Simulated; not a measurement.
In(Cl)2(OH)(OH2) (Cl2H3InO2), SMILES O.[Cl][In]([Cl])[OH] (of its parts, which are bonded in the computed structure), neutral, multiplicity 1.

The structure is a stationary point at B3LYP-D3(BJ)/def2-SVP. The structure was generated by enumeration; whether it is a known compound was not checked. The def2 effective core potentials stand for the cores of In; spin–orbit coupling is left out. The values are those of a single conformer.

Two levels are set side by side: PBE/def2-SVPD and CAM-B3LYP/def2-SVPD. Energy differences of separate SCF runs at the same geometry; the states with an electron removed or added have multiplicity 2 and 2. Differences are taken from unrounded values.

```
quantity                           CAM-B3LYP
---------------------------------  ---------
vertical ionisation energy (eV)        11.36
vertical electron affinity (eV)         0.82
vertical singlet–triplet gap (eV)       5.28
```

**Question.** What does PBE give, and how far is it from CAM-B3LYP? (The exact figures need the calculation; the answer reports its results.)

**Answer.** 
| quantity | PBE | PBE minus CAM-B3LYP |
|---|---|---|
| vertical ionisation energy (eV) | 10.26 | -1.10 |
| vertical electron affinity (eV) | 0.96 | 0.14 |
| vertical singlet–triplet gap (eV) | 4.27 | -1.01 |
